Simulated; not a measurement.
Species: Hs. Configuration: [Rn] 5f14 6d6 7s2 (the NIST ground configuration).

Calculated with a radial shooting solver on a logarithmic mesh with Libxc functionals: scalar-relativistic Kohn-Sham, r2SCAN, spin-polarised, spherical densities, finite nucleus; open shells are filled with parallel spins first (spin-orbit coupling, left out, can overturn this in heavy ions); meta-GGA in the generalised Kohn-Sham scheme; Fermi nuclear charge, rms radius 5.97 fm (estimated from 0.836 A^(1/3) + 0.57 fm).

Energy parts (eV):
total: -1157317.13
kinetic: 1486517.70
electron-nucleus: -3043919.18
Hartree: 417395.67
exchange-correlation: -17311.33

Orbitals (lengths in bohr, moments of r in powers of bohr; <r^-3> diverges for s and p1/2):
| orbital | occ. | eigenvalue (eV) | <r^-3> | <r^2> | <1/r> |
|---|---|---|---|---|---|
| 1s down | 1 | -174301.0 | - | 0.0001598 | 170.6 |
| 1s up | 1 | -174301.0 | - | 0.0001598 | 170.6 |
| 2s up | 1 | -34895.60 | - | 0.002333 | 40.33 |
| 2s down | 1 | -34895.44 | - | 0.002333 | 40.33 |
| 2p up | 3 | -26883.03 | 97510 | 0.002341 | 29.85 |
| 2p down | 3 | -26882.89 | 97510 | 0.002341 | 29.85 |
| 3s up | 1 | -9269.578 | - | 0.01509 | 14.51 |
| 3s down | 1 | -9269.562 | - | 0.01509 | 14.51 |
| 3p up | 3 | -7114.334 | 25300 | 0.01763 | 11.66 |
| 3p down | 3 | -7114.313 | 25300 | 0.01763 | 11.66 |
| 3d up | 5 | -5697.782 | 2336 | 0.01499 | 10.55 |
| 3d down | 5 | -5697.697 | 2336 | 0.01499 | 10.55 |
| 4s up | 1 | -2596.237 | - | 0.06765 | 6.351 |
| 4s down | 1 | -2596.143 | - | 0.06765 | 6.350 |
| 4p up | 3 | -1896.255 | 7230 | 0.08376 | 5.277 |
| 4p down | 3 | -1896.192 | 7229 | 0.08376 | 5.277 |
| 4d up | 5 | -1354.179 | 626.9 | 0.09045 | 4.731 |
| 4d down | 5 | -1354.088 | 626.8 | 0.09044 | 4.731 |
| 4f up | 7 | -836.2320 | 146.3 | 0.08291 | 4.375 |
| 4f down | 7 | -836.1345 | 146.3 | 0.08291 | 4.375 |
| 5s up | 1 | -644.3740 | - | 0.2673 | 2.971 |
| 5s down | 1 | -644.0664 | - | 0.2674 | 2.971 |
| 5p up | 3 | -415.9753 | 1971 | 0.3528 | 2.469 |
| 5p down | 3 | -415.7318 | 1969 | 0.3530 | 2.468 |
| 5d up | 5 | -222.1138 | 149.2 | 0.4600 | 2.101 |
| 5d down | 5 | -221.9203 | 149.1 | 0.4598 | 2.101 |
| 6s up | 1 | -106.5779 | - | 1.191 | 1.311 |
| 6s down | 1 | -105.6148 | - | 1.171 | 1.323 |
| 6p up | 3 | -49.2068 | 343.7 | 1.914 | 0.9998 |
| 6p down | 3 | -46.9381 | 358.8 | 1.862 | 1.016 |
| 5f up | 7 | -43.7245 | 23.33 | 0.7606 | 1.626 |
| 5f down | 7 | -43.2723 | 23.52 | 0.7483 | 1.633 |
| 7s up | 1 | -8.8069 | - | 8.238 | 0.4715 |
| 7s down | 1 | -6.7342 | - | 9.703 | 0.4316 |
| 6d up | 5 | -6.4087 | 12.46 | 4.887 | 0.6348 |
| 6d down | 1 | -3.5327 | 11.79 | 5.722 | 0.6114 |

The highest occupied level is 6d down at -3.533 eV. The density falls to 0.001 e/bohr^3 at r = 4.61 bohr. The electron density at the nucleus is 2.82e+07 e/bohr^3 (large components only). The spin density at the nucleus is 83.6 e/bohr^3 (1s 0.9, 2s -11.9, 3s 6.4, 4s 13.2, 5s 0.1, 6s -178.7, 7s 253.6). For comparison, the ionisation energy in NIST's Atomic Spectra Database is 7.6 eV (semi-empirical). In exact Kohn-Sham theory the highest level is minus the ionisation energy, but local and semilocal functionals leave it too shallow, through self-interaction and a potential that decays too fast; potentials with the right tail come closer. Spin moment in Bohr magnetons: 4. Summed over all electrons, <r^2> = 82.61 bohr^2, which gives a Langevin (diamagnetic) susceptibility term of -65.4 x 10^-6 cm^3/mol.

The run behind this took 0.36 s on one thread (processor not recorded).
